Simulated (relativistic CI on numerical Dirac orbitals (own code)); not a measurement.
## Calculated levels, U³⁺

Calculated at this level of theory: Dirac-Coulomb-Breit CI, orbitals from a KLI potential per configuration, QED by a radiative potential, valence Slater integrals scaled by 0.85, P86 correlation energy added to each configuration (own radial code, finite nucleus).

Configuration list (outside the closed core [Xe] 4f14 5d10 6s2): 5f3 6p6, 5f2 6p6 6d, 5f2 6p6 7s, 5f2 6p6 7p, 5f2 6p6 5g, 5f3 6p5 6d, 5f2 6p6 8s, 5f 6p6 6d 7p, 5f2 6p6 7d, 5f2 6p6 6f, 5f 6p6 6d 6f, 5f2 6p6 8p, 5f 6p6 7s 7p, 5f2 6p6 9s, 5f2 6p6 8d, 5f2 6p6 7f, 5f4 6p5, 5f2 6p6 9p, 5f3 6p5 7s, 5f 6p6 6f 7s, 5f 6p6 5g 6f, 5f 6p6 6d2, 6p6 6d3, 6p6 6d2 7s, 6p6 6d2 7p, 6p6 5g 6d2, 5f 6p5 6d3, 6p6 6d2 8s, 5f 6p6 6d 7s, 6p6 6d 7s2, 6p6 6d 7s 7p, 6p6 5g 6d 7s, 5f 6p5 6d2 7s, 6p6 6d 7s 8s, 5f 6p6 7s2, 6p6 7s2 7p, 6p6 5g 7s2, 5f 6p5 6d 7s2, 6p6 7s2 8s. Double excitations out of closed p, d and f shells are left out; levels of such configurations are missing from the list, as are those of other unlisted configurations, and high levels can miss mixing partners.

The lowest level is 5f3 6p6 4I°_9/2, with 84 % of that term; Hund's rules for 5f3 6p6 give 4I° with J = 9/2, in agreement.

| No. | Configuration | Term | J | E (cm⁻¹) | % | Landé g | jj configuration (%) |
| --- | --- | --- | --- | --- | --- | --- | --- |
| 1 | 5f3 6p6 | 4I° | 9/2 | 0.0 | 84 | 0.755 | 5f5/2^3 (79) |
| 2 | 5f3 6p6 | 4I° | 11/2 | 4091.7 | 94 | 0.970 | 5f5/2^2 5f7/2 (92) |
| 3 | 5f3 6p6 | 4I° | 13/2 | 7828.9 | 95 | 1.101 | 5f5/2 5f7/2^2 (68) |
| 4 | 5f3 6p6 | 4F° | 3/2 | 7840.9 | 69 | 0.560 | 5f5/2^3 (70) |
| 5 | 5f3 6p6 | 2H° | 9/2 | 9806.9 | 39 | 1.016 | 5f5/2^2 5f7/2 (75) |
| 6 | 5f3 6p6 | 4F° | 5/2 | 10566.6 | 83 | 1.020 | 5f5/2^2 5f7/2 (66) |
| 7 | 5f3 6p6 | 4I° | 15/2 | 11234.9 | 88 | 1.184 | 5f5/2 5f7/2^2 (49) |
| 8 | 5f3 6p6 | 4F° | 7/2 | 11934.5 | 57 | 1.100 | 5f5/2^2 5f7/2 (84) |
| 9 | 5f3 6p6 | 4S° | 3/2 | 12080.4 | 67 | 1.699 | 5f5/2^2 5f7/2 (79) |
| 10 | 5f3 6p6 | 4G° | 5/2 | 12745.5 | 84 | 0.621 | 5f5/2^2 5f7/2 (44) |
| 11 | 5f3 6p6 | 4G° | 7/2 | 14513.1 | 62 | 1.031 | 5f5/2^2 5f7/2 (76) |
| 12 | 5f3 6p6 | 4F° | 9/2 | 15021.2 | 62 | 1.188 | 5f5/2 5f7/2^2 (84) |
| 13 | 5f3 6p6 | 2H° | 11/2 | 15900.7 | 74 | 1.116 | 5f5/2 5f7/2^2 (72) |
| 14 | 5f3 6p6 | 2K° | 13/2 | 17338.8 | 91 | 0.945 | 5f5/2^2 5f7/2 (61) |
| 15 | 5f3 6p6 | 2G° | 7/2 | 17455.9 | 49 | 0.985 | 5f5/2 5f7/2^2 (80) |
| 16 | 5f3 6p6 | 2D° | 3/2 | 17541.1 | 35 | 1.120 | 5f5/2 5f7/2^2 (57) |
| 17 | 5f3 6p6 | 4G° | 9/2 | 18248.3 | 84 | 1.140 | 5f5/2 5f7/2^2 (75) |
| 18 | 5f3 6p6 | 2P° | 1/2 | 18824.5 | 60 | 0.409 | 5f5/2^2 5f7/2 (86) |
| 19 | 5f3 6p6 | 2D° | 5/2 | 20332.2 | 50 | 1.218 | 5f5/2^2 5f7/2 (61) |
| 20 | 5f3 6p6 | 2K° | 15/2 | 20489.9 | 61 | 1.044 | 5f5/2^2 5f7/2 (63) |
| 21 | 5f3 6p6 | 4G° | 11/2 | 21103.8 | 56 | 1.190 | 5f5/2 5f7/2^2 (34) |
| 22 | 5f3 6p6 | 2D° | 5/2 | 21572.5 | 66 | 1.220 | 5f5/2 5f7/2^2 (71) |
| 23 | 5f3 6p6 | 4D° | 3/2 | 21627.6 | 50 | 1.095 | 5f5/2^2 5f7/2 (62) |
| 24 | 5f3 6p6 | 2G° | 9/2 | 22191.8 | 54 | 1.126 | 5f7/2^3 (75) |
| 25 | 5f2(3H) 6d | 4K | 11/2 | 23233.5 | 67 | 0.829 | 5f5/2^2 6d3/2 (96) |
| 26 | 5f2(3H) 6d | 4I | 9/2 | 23503.3 | 55 | 0.813 | 5f5/2^2 6d3/2 (82) |
| 27 | 5f3 6p6 | 4D° | 1/2 | 24045.1 | 59 | 0.253 | 5f5/2 5f7/2^2 (86) |
| 28 | 5f3 6p6 | 2I° | 11/2 | 24170.8 | 64 | 1.012 | 5f5/2^2 5f7/2 (49) |
| 29 | 5f2(3F) 6d | 4G | 5/2 | 24787.0 | 53 | 0.729 | 5f5/2^2 6d3/2 (85) |
| 30 | 5f3 6p6 | 2D° | 3/2 | 24965.0 | 42 | 1.081 | 5f5/2 5f7/2^2 (54) |
| 31 | 5f3 6p6 | 4D° | 7/2 | 25619.9 | 90 | 1.410 | 5f5/2 5f7/2^2 (66) |
| 32 | 5f3 6p6 | 2H° | 9/2 | 27227.7 | 83 | 0.942 | 5f5/2 5f7/2^2 (42) |
| 33 | 5f2(3H) 6d | 4H | 7/2 | 27273.7 | 64 | 0.763 | 5f5/2^2 6d3/2 (81) |
| 34 | 5f3 6p6 | 2L° | 15/2 | 27314.9 | 71 | 0.978 | 5f5/2 5f7/2^2 (49) |
| 35 | 5f3 6p6 | 2I° | 13/2 | 27421.9 | 94 | 1.071 | 5f5/2 5f7/2^2 (91) |
| 36 | 5f2(3H) 6d | 2H | 9/2 | 27539.3 | 56 | 0.881 | 5f5/2^2 6d5/2 (64) |
| 37 | 5f2(3H) 6d | 2H | 11/2 | 28349.9 | 44 | 1.014 | 5f5/2 5f7/2 6d3/2 (89) |
| 38 | 5f3 6p6 | 2F° | 5/2 | 28354.0 | 46 | 1.061 | 5f5/2 5f7/2^2 (81) |
| 39 | 5f3 6p6 | 2L° | 17/2 | 28870.1 | 99 | 1.058 | 5f5/2 5f7/2^2 (99) |
| 40 | 5f2(3H) 6d | 4K | 13/2 | 28936.5 | 89 | 0.975 | 5f5/2 5f7/2 6d3/2 (62) |
| 41 | 5f2(3H) 6d | 4I | 11/2 | 29164.0 | 70 | 0.966 | 5f5/2^2 6d5/2 (64) |
| 42 | 5f2(3H) 6d | 4G | 7/2 | 29287.2 | 64 | 0.936 | 5f5/2 5f7/2 6d3/2 (54) |
| 43 | 5f3 6p6 | 2D° | 3/2 | 29375.1 | 61 | 0.976 | 5f7/2^3 (60) |
| 44 | 5f2(3F) 6d | 2P | 1/2 | 29662.8 | 57 | 0.845 | 5f5/2^2 6d3/2 (90) |
| 45 | 5f2(3H) 6d | 4H | 7/2 | 29847.0 | 71 | 0.742 | 5f5/2^2 6d3/2 (63) |

Energies count from the lowest computed level; ° marks odd parity. Percentages are summed over parent terms; the parents shown are those of the largest component, closed shells are left out there. Filled j subshells are mostly left out of the jj labels.

The mean weight of the leading LS term, summed over parents, in these 45 levels is 67 %, and that of the leading jj configuration (from the same eigenvectors) 71 %.

For a near-neutral ion this model can misplace configurations by up to about 10,000 cm⁻¹ (more where the count of f electrons changes) and terms by 10 to 25 % of their spread. Rates follow the energies as ν³ (E1, M1) or ν⁵ (E2), so they and the lifetimes can be off by large factors. The fine structure of a lone outer electron comes out too small, for d and f at times inverted, and misplaced configurations move strength between like terms.

Landé's interval rule says that E(J) − E(J−1) = AJ with one A. For the ground term the intervals give A = 743.9, 575.0, 454.1 cm⁻¹ for J = 11/2, 13/2, 15/2; the multiplet is regular.

LS names give the leading component of a level, which can be under half, so a name can repeat, a term be missing and a line seem to break the LS rules.

Cost: the run behind this took 15 s of wall time on one thread of Arm Neoverse V2. The host was shared with other jobs, which can slow a run.
